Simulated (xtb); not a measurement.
xtb input (GFN1-xTB):

```bash
xtb mol.xyz --gfn 1 --sp --chrg 0 --uhf 0
```
mol.xyz:
```
9

Te     0.27704436     2.05651529    -1.62507835
Ge    -0.02514956     0.03147031    -0.04129433
Te    -1.79171471     0.43751214     1.80487910
Te    -0.69883399    -2.17751113    -1.21529540
Te     2.25758432    -0.37281436     1.10816198
H     -1.26150796     1.87655128    -2.23408159
H     -1.25232756     1.98906016     2.07235114
H     -2.01437372    -1.45710967    -1.93834828
H      3.04083579    -0.48805285    -0.35720384
```

Output:

```
           -------------------------------------------------
          |                Calculation Setup                |
           -------------------------------------------------

           -------------------------------------------------
          |                 G F N 1 - x T B                 |
           -------------------------------------------------

        Reference                      10.1021/acs.jctc.7b00118
      * Hamiltonian:
        H0-scaling (s, p, d)           1.850000    2.250000    2.000000
        zeta-weighting                 0.000000
      * Dispersion:
        s8                             2.400000
        a1                             0.630000
        a2                             5.000000
        s9                             0.000000
      * Repulsion:
        kExp                           1.500000
        rExp                           1.000000
      * Coulomb:
        alpha                          2.000000
        third order                    atomic
        anisotropic                    false
      * Halogen bond correction:
        rad-scale                      1.300000
        damping                        0.440000

          ...................................................
          :                      SETUP                      :
          :.................................................:
          :  # basis functions                  58          :
          :  # atomic orbitals                  53          :
          :  # shells                           23          :
          :  # electrons                        32          :
          :  # halogen bonds                     0          :
          :  max. iterations                   250          :
          :  Hamiltonian                  GFN1-xTB          :
          :  restarted?                      false          :
          :  GBSA solvation                  false          :
          :  PC potential                    false          :
          :  electronic temp.          300.0000000     K    :
          :  accuracy                    1.0000000          :
          :  -> integral cutoff          0.2500000E+02      :
          :  -> integral neglect         0.1000000E-07      :
          :  -> SCF convergence          0.1000000E-05 Eh   :
          :  -> wf. convergence          0.2000000E-04 e    :
          :  Broyden damping             0.4000000          :
          :  net charge                          0          :
          :  unpaired electrons                  0          :
          ...................................................

 iter      E             dE          RMSdq      gap      omega  full diag
   1    -19.1372588 -0.191373E+02  0.290E+00    3.30       0.0  T
   2    -19.1357929  0.146586E-02  0.170E+00    3.38       1.0  T
   3    -19.0790377  0.567552E-01  0.170E+00    3.15       1.0  T
   4    -19.1347186 -0.556809E-01  0.438E-01    3.39       1.0  T
   5    -19.1393223 -0.460373E-02  0.278E-02    3.33       1.2  T
   6    -19.1393296 -0.727742E-05  0.115E-02    3.33       2.9  T
   7    -19.1393310 -0.137084E-05  0.383E-03    3.33       8.7  T
   8    -19.1393311 -0.124625E-06  0.621E-04    3.33      53.7  T
   9    -19.1393311 -0.292620E-08  0.116E-04    3.33     287.0  T
  10    -19.1393311 -0.891980E-10  0.225E-05    3.33    1482.4  T

   *** convergence criteria satisfied after 10 iterations ***

         #    Occupation            Energy/Eh            Energy/eV
      -------------------------------------------------------------
         1        2.0000           -1.1068237             -30.1182
       ...           ...                  ...                  ...
        10        2.0000           -0.4059476             -11.0464
        11        2.0000           -0.4036094             -10.9828
        12        2.0000           -0.3999378             -10.8829
        13        2.0000           -0.3695979             -10.0573
        14        2.0000           -0.3650645              -9.9339
        15        2.0000           -0.3575881              -9.7305
        16        2.0000           -0.3570556              -9.7160 (HOMO)
        17                         -0.2345772              -6.3832 (LUMO)
        18                         -0.1842811              -5.0145
        19                         -0.1788624              -4.8671
        20                         -0.1626582              -4.4262
        21                         -0.1407551              -3.8301
       ...                                ...                  ...
        53                          0.9734190              26.4881
      -------------------------------------------------------------
                  HL-Gap            0.1224784 Eh            3.3328 eV
             Fermi-level           -0.2958164 Eh           -8.0496 eV

 SCC (total)                   0 d,  0 h,  0 min,  0.015 sec
 SCC setup                      ...        0 min,  0.000 sec (  0.505%)
 Dispersion                     ...        0 min,  0.000 sec (  0.152%)
 classical contributions        ...        0 min,  0.000 sec (  0.104%)
 integral evaluation            ...        0 min,  0.004 sec ( 24.788%)
 iterations                     ...        0 min,  0.004 sec ( 24.448%)
 molecular gradient             ...        0 min,  0.008 sec ( 49.156%)
 printout                       ...        0 min,  0.000 sec (  0.751%)

         :::::::::::::::::::::::::::::::::::::::::::::::::::::
         ::                     SUMMARY                     ::
         :::::::::::::::::::::::::::::::::::::::::::::::::::::
         :: total energy             -19.109911644953 Eh    ::
         :: gradient norm              0.045414773658 Eh/a0 ::
         :: HOMO-LUMO gap              3.332806943567 eV    ::
         ::.................................................::
         :: SCC energy               -19.139331087583 Eh    ::
         :: -> electrostatic           0.001760067152 Eh    ::
         :: repulsion energy           0.036407697700 Eh    ::
         :: dispersion energy         -0.006988255070 Eh    ::
         :: halogen bond corr.         0.000000000000 Eh    ::
         :: add. restraining           0.000000000000 Eh    ::
         :: total charge               0.000000000000 e     ::
         :::::::::::::::::::::::::::::::::::::::::::::::::::::

           -------------------------------------------------
          |                Property Printout                |
           -------------------------------------------------

    * Orbital Energies and Occupations

         #    Occupation            Energy/Eh            Energy/eV
      -------------------------------------------------------------
         1        2.0000           -1.1068237             -30.1182
       ...           ...                  ...                  ...
         4        2.0000           -1.1045695             -30.0569
         5        2.0000           -0.5237959             -14.2532
         6        2.0000           -0.4799211             -13.0593
         7        2.0000           -0.4768305             -12.9752
         8        2.0000           -0.4745217             -12.9124
         9        2.0000           -0.4698397             -12.7850
        10        2.0000           -0.4059476             -11.0464
        11        2.0000           -0.4036094             -10.9828
        12        2.0000           -0.3999378             -10.8829
        13        2.0000           -0.3695979             -10.0573
        14        2.0000           -0.3650645              -9.9339
        15        2.0000           -0.3575881              -9.7305
        16        2.0000           -0.3570556              -9.7160 (HOMO)
        17                         -0.2345772              -6.3832 (LUMO)
Note: The following floating-point exceptions are signalling: IEEE_UNDERFLOW_FLAG IEEE_DENORMAL
normal termination of xtb
        18                         -0.1842811              -5.0145
        19                         -0.1788624              -4.8671
        20                         -0.1626582              -4.4262
        21                         -0.1407551              -3.8301
        22                         -0.1230138              -3.3474
        23                         -0.1187241              -3.2306
        24                         -0.1172501              -3.1905
        25                         -0.0786269              -2.1395
        26                         -0.0728979              -1.9837
        27                         -0.0642787              -1.7491
       ...                                ...                  ...
        53                          0.9734190              26.4881
      -------------------------------------------------------------
                  HL-Gap            0.1224784 Eh            3.3328 eV
             Fermi-level           -0.2958164 Eh           -8.0496 eV

  Mulliken/CM5 charges         n(s)   n(p)   n(d)
     1Te   -0.04488 -0.05471   2.023  4.047 -0.026
     2Ge    0.09138 -0.01869   1.398  1.870  0.641
     3Te   -0.04542 -0.05501   2.022  4.049 -0.025
     4Te   -0.04614 -0.05590   2.022  4.050 -0.026
     5Te   -0.04598 -0.05542   2.021  4.050 -0.026
     6H     0.02242  0.05960   0.978  0.000  0.000
     7H     0.02276  0.05998   0.977  0.000  0.000
     8H     0.02197  0.05910   0.978  0.000  0.000
     9H     0.02389  0.06104   0.976  0.000  0.000

Wiberg/Mayer (AO) data.
largest (>0.10) Wiberg bond orders for each atom

 ---------------------------------------------------------------------------
     #   Z sym  total        # sym  WBO       # sym  WBO       # sym  WBO
 ---------------------------------------------------------------------------
     1  52 Te   2.174 --     2 Ge   1.032     6 H    0.958
     2  32 Ge   4.444 --     5 Te   1.119     3 Te   1.080     4 Te   1.070
                             1 Te   1.032
     3  52 Te   2.178 --     2 Ge   1.080     7 H    0.957
     4  52 Te   2.170 --     2 Ge   1.070     8 H    0.956
     5  52 Te   2.169 --     2 Ge   1.119     9 H    0.954
     6   1 H    0.997 --     1 Te   0.958
     7   1 H    0.997 --     3 Te   0.957
     8   1 H    0.995 --     4 Te   0.956
     9   1 H    0.994 --     5 Te   0.954
 ---------------------------------------------------------------------------

Topologies differ in total number of bonds
Writing topology from bond orders to xtbtopo.mol

 dipole moment from electron density (au)
     X       Y       Z
  -0.0470   0.0754  -0.0852  total (Debye):    0.313

           -------------------------------------------------
          | TOTAL ENERGY              -19.109911644953 Eh   |
          | GRADIENT NORM               0.045414773658 Eh/α |
          | HOMO-LUMO GAP               3.332806943567 eV   |
           -------------------------------------------------

------------------------------------------------------------------------
------------------------------------------------------------------------
 total:
 SCF:
```
